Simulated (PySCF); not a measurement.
Structure problem from calculated spectra and properties.

Formula: C5H8N2O2Si.

| Property | Result |
| --- | --- |
| 1H NMR | chemical shifts (computed TMS as zero) by class: 7.58 (1 H), 7.28 (1 H), 4.93 (3 H), 3.85 (3 H) ppm [GIAO KT3/pcSseg-1] |
| Triplet | lowest triplet excitation (Tamm–Dancoff): 3.67 eV [TDA CAM-B3LYP/def2-SVPD] |
| UV, first state | lowest singlet excitation: 5.40 eV (230 nm, f = 0.318) [TDDFT CAM-B3LYP/def2-SVPD] |
| Polarisability | 105.6 au [CAM-B3LYP/def2-SVPD] |
| NMR, other nuclei | isotropic shieldings of nuclei other than C and H, by class: -32 (1 N), 80 (1 N), -36 (1 O), 158 (1 O), 421 (1 Si) ppm [GIAO KT3/pcSseg-1] |
| 13C NMR | chemical shifts (computed TMS as zero) by class: 155.1 (1 C), 136.9 (1 C), 130.1 (1 C), 120.9 (1 C), 51.6 (1 C) ppm [GIAO KT3/pcSseg-1] |
| Rotational structure | rotational constants A, B, C: 1.767, 0.956, 0.628 GHz [PBE0-D3(BJ)/def2-SVP] |

The electronic properties come from PySCF, for the isolated species, density fitting. Levels stand in brackets. Geometry: PBE0-D3(BJ)/def2-SVP, one conformer, isolated molecule. Each NMR value is the plain mean over a class of atoms that symmetry, rotation or inversion makes alike.

Q: What is the compound? Reason from the data.

A: Numbering: `[CH3:1][O:2][C:3](=[O:4])[c:5]1[cH:6][n:7][cH:8][n:9]1[SiH3:10]`. Its formula, C5H8N2O2Si, gives 4 degrees of unsaturation: 1 ring and 3 π bonds in the structure found (Kekulé form). 5 carbons fall into 5 classes; from least to most shielded: ester carbonyl carbon [C3] (155.1 ppm), aromatic CH next to a ring nitrogen [C8] (136.9 ppm), aromatic CH next to a ring nitrogen [C6] (130.1 ppm), substituted aromatic carbon [C5] (120.9 ppm), methoxy carbon [C1] (51.6 ppm). Hydrogen classes from least to most shielded: 1 H on an aromatic CH next to a ring nitrogen, C6 (7.58 ppm), 1 H on an aromatic CH next to a ring nitrogen, C8 (7.28 ppm), 3 H on an SiH3 silicon, Si10 (4.93 ppm), 3 H on a methoxy carbon, C1 (3.85 ppm). The other shieldings belong to: -32 ppm, pyridine-type nitrogen [N7]; 80 ppm, pyrrole-type nitrogen [N9]; -36 ppm, ester carbonyl oxygen [O4]; 158 ppm, ester single-bonded oxygen [O2]; 421 ppm, SiH3 silicon [Si10]. The optimised geometry has point group Cs and is an asymmetric top. Structure: `COC(=O)c1cncn1[SiH3]`. The assignments are read from this structure; whether some other isomer fits the data as well wasn't checked.

Conformer computed: `[CH3:1][O:2][C:3](=[O:4])[c:5]1[cH:6][n:7][cH:8][n:9]1[SiH3:10]`: C1–O2–C3–O4 0°, O2–C3–C5–C6 0°.

Wall times with 18 atoms in the input: KT3/pcSseg-1 NMR shielding, 48 s; PBE0-D3(BJ)/def2-SVP geometry optimisation, 2.2 min; TDDFT CAM-B3LYP/def2-SVPD, 5.3 min. They ran on one thread of Arm Neoverse V2. The times give a sense of scale, and aren't a controlled comparison. The hosts were shared with other jobs.
